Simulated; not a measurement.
Effect of the nuclear size on neutral darmstadtium, [Rn] 5f14 6d9 7s1. Method: Dirac Kohn-Sham, BLYP, spin-unpolarised, spherical densities, finite nucleus; open shells are shared between the two j in proportion to 2j + 1; Fermi nuclear charge, rms radius 6.05 fm; computed with a radial shooting solver on a logarithmic mesh with Libxc functionals. The rms radius is varied about that value; shifts are against it.

rms radius (fm),total energy shift (eV),density at nucleus (e/bohr^3),1s1/2 shift (meV),2s1/2 shift (meV),6s1/2 shift (meV),6p1/2 shift (meV),7s1/2 shift (meV),6d5/2 shift (meV),7p1/2 (empty) shift (meV)
4.8599,-814,3.543e+07,-293000,-60900,-293,-39.2,-30.1,5.39,-1.09
5.7012,-242,3.077e+07,-87000,-18100,-87.0,-11.7,-8.94,1.60,-0.328
6.0522,0,2.918e+07,0.000,0.000,0.000,0.000,0.000,0.000,0.000
6.5545,349,2.719e+07,126000,26100,125,16.9,12.9,-2.31,0.476
6.7785,506,2.639e+07,182000,37800,182,24.6,18.6,-3.35,0.690

Slopes of the eigenvalues against <r^2> in GHz/fm^2, as finite differences over the two radii next to the reference (eigenvalue slopes, not the field-shift constants of lines): 1s1/2 4910000, 2s1/2 1020000, 6s1/2 4910, 6p1/2 662, 7s1/2 504, 6d5/2 -90.5, 7p1/2 (empty) 18.6.

Time and hardware: 5 timed runs behind this needed 0.24 s of wall time each, on one thread (processor not recorded).
